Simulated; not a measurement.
Reaction (ligand exchange at the Si–C bond): `OC(O)([SiH3])[SiH3]` + `[SiH3]C1=CN1` → `[SiH3]C1=CN1[SiH3]` + `OC(O)[SiH3]`

Gas-phase electronic energies from the program, PBE0-D4/def2-TZVP geometries. CBS: MP2 limit from def2 TZ/QZ plus the TZ coupled-cluster correction, frozen cores. DFT in def2-TZVPP. One conformer a species, not always the lowest.

CCSD(T)/CBS gives -14.0 kcal/mol.

**Question.** Another level gave -13.8 kcal/mol. Which?
A. HF/def2-TZVPP
B. B2PLYP/def2-TZVPP
C. PBE-D4/def2-TZVPP
D. r2SCAN/def2-TZVPP

**Answer.** D. r2SCAN -13.8, B2PLYP -15.5, HF/def2-TZVPP -18.1, PBE-D4 -12.2 kcal/mol.

Largest T1 diagnostic among the species: 0.014.

In def2-TZVPP, CCSD(T) changes the Hartree–Fock value by +4.0 kcal/mol (the triples alone add +0.3 kcal/mol) and MP2 changes it by +2.7 kcal/mol. From PBE to PBE0 (25 % exact exchange), in def2-TZVPP and without D4, ΔE moves by −0.7 kcal/mol.

CCSD(T)/CBS has its own doubt, a few kJ/mol and more with outer-core shells, so smaller differences from it don't rank the levels.

Wall times of runs on species here (9 to 13 atoms): PBE-D4/def2-TZVPP single point (4 runs), 1.8 to 3.3 s each; PBE0-D4/def2-TZVP vibrational analysis (3 runs), 2.1 to 2.6 min each. They ran on 2 to 4 threads of various Arm Neoverse and Intel Xeon processors. The hosts were shared with other jobs. The program was a development build.
